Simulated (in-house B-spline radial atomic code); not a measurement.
Radial electron density of Bh, [Rn] 5f14 6d5 7s2. Computed with a B-spline radial code for spherical atoms: scalar-relativistic (X2C) LDA exchange-only, spin-polarised, spherical fractional occupations, Fermi nucleus of rms radius 5.97332 fm.

One-electron X2C: radii and densities carry no picture-change correction, so inner-shell <1/r> comes out high (for 1s by about 2 % at Z = 33, 5 % at 54, 10 % at 75, 30 % at 118) and <r> low.

Columns: r (bohr), 4πr²n(r) (electrons per bohr), bar.

```
0.000187    17.81 ####
0.000236    23.07 #####
0.000298    29.47 ######
0.000377    37.27 #######
0.000476    46.58 #########
0.000601    57.66 ###########
0.000759    70.68 ##############
0.000958    85.64 #################
 0.00121    102.5 ####################
 0.00153    120.9 ########################
 0.00193    139.6 ############################
 0.00244    157.7 ###############################
 0.00308    172.9 ##################################
 0.00389    183.1 ####################################
 0.00491    185.7 #####################################
  0.0062    179.7 ####################################
 0.00783    166.2 #################################
 0.00989      150 ##############################
  0.0125    140.1 ############################
  0.0158    145.8 #############################
  0.0199      170 ##################################
  0.0252    203.2 ########################################
  0.0318    221.5 ############################################
  0.0401    209.2 ##########################################
  0.0507    180.2 ####################################
   0.064    174.9 ###################################
  0.0809    204.1 #########################################
   0.102    216.4 ###########################################
   0.129    176.9 ###################################
   0.163    144.5 #############################
   0.206    161.5 ################################
    0.26    156.8 ###############################
   0.328    100.9 ####################
   0.415    65.63 #############
   0.524    65.61 #############
   0.661    56.53 ###########
   0.835    37.68 #######
    1.05    23.94 #####
    1.33    14.36 ###
    1.68    7.896 ##
    2.12    4.357 #
    2.68    2.472 
    3.39    1.244 
    4.28   0.4843 
    5.41   0.1329 
    6.83   0.0245 
    8.62 0.002822 
    10.9 0.0001809
```

On this grid the curve has 4 maxima, near 0.00491, 0.0318, 0.102, 0.206 bohr.

The 7s up radial function P(r) = rR(r), positive near the nucleus:

```tsv
r (bohr)	P
0.000187	0.02667
0.000298	0.03424
0.000476	0.04288
0.000759	0.05243
0.00121	0.06224
0.00193	0.07062
0.00308	0.07404
0.00491	0.06644
0.00783	0.03989
0.0125	-0.01004
0.0199	-0.06795
0.0318	-0.08118
0.0507	0.00971
0.0809	0.1161
0.129	-0.008114
0.206	-0.153
0.328	0.1395
0.524	0.07904
0.835	-0.335
1.33	0.08544
2.12	0.6535
3.39	0.5321
5.41	0.1653
8.62	0.01742
```

The run behind this took 0.29 s (wall time) on one thread (processor not recorded).
